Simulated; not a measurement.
Reaction (cleavage of the Si–Si bond): `F[Si](F)([SiH3])Cl` + `COB(O)S` → `COB(S)O[SiH3]` + `F[SiH](F)Cl`

Isolated molecules relaxed with PBE0-D4/def2-TZVP; ΔE leaves out vibrations. CCSD(T)/CBS adds triple-zeta CCSD(T) − MP2 to the extrapolated MP2 energy (def2 sets, frozen cores). This one scheme is used for every species. Functionals use def2-TZVPP. One conformer a species, not always the lowest.

CCSD(T)/CBS gives -92.7 kJ/mol.

Problem. Another level gave -86.8 kJ/mol. Which?
A. ωB97X-V/def2-TZVPP
B. PBE/def2-TZVPP
C. ωB97M-V/def2-TZVPP
D. HF/def2-TZVPP

Solution. A. ωB97X-V -86.8, ωB97M-V -91.7, PBE -63.7, HF/def2-TZVPP -116.7 kJ/mol.

Largest T1 diagnostic among the species: 0.012.

In def2-TZVPP, CCSD(T) changes the Hartree–Fock value by +23.0 kJ/mol (the triples alone add +3.0 kJ/mol) and MP2 changes it by +15.5 kJ/mol. From PBE to PBE0 (25 % exact exchange), in def2-TZVPP and without D4, ΔE moves by −9.4 kJ/mol.

CCSD(T)/CBS has its own doubt, a few kJ/mol and more with outer-core shells, so smaller differences from it don't rank the levels.

Wall-clock times of runs on species here: PBE0-D4/def2-TZVP vibrational analysis (2 runs), 52 s to 1.8 min each. They ran on 2 to 4 threads of Arm Neoverse V1 (where recorded). Some shared hosts; development build.
